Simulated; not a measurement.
The cluster CoC4. The state is a quartet with charge 0. Geometry r2SCAN-D4/def2-SVP; atoms count from 1.

Cartesian coordinates in Å:
```
Co 1.049 0.219 -0.416
C -0.608 0.438 -1.570
C -0.334 -0.297 0.861
C -0.894 0.041 -0.374
C 0.786 -0.401 1.500
```

Another isomer (doublet) lies 0.17 eV lower at PBE0-D4/def2-TZVP.

Q: Estimate the Mulliken populations from the PBE0/def2-TZVP orbitals of the program.

A: 
```csv
atom,charge (e),spin (α − β),d electrons
Co1,0.72,2.42,7.51
C2,-0.39,0.20,–
C3,0.03,0.09,–
C4,0.03,0.09,–
C5,-0.39,0.20,–
```
Mulliken values depend strongly on the basis.

Q: Where does the spin sit?

A: Summed by element: Co 2.42, C 0.58, of 3 unpaired in all. Largest on single atoms: Co1 2.42, C2 0.20, C5 0.20.

Q: And the Mayer bond orders between heavy atoms (over 0.3)?

A: Co1–C2 0.77 (2.03 Å); Co1–C3 0.52 (1.95 Å); Co1–C4 0.52 (1.95 Å); Co1–C5 0.77 (2.03 Å); C2–C4 1.98 (1.29 Å); C3–C4 1.16 (1.40 Å); C3–C5 1.98 (1.29 Å).
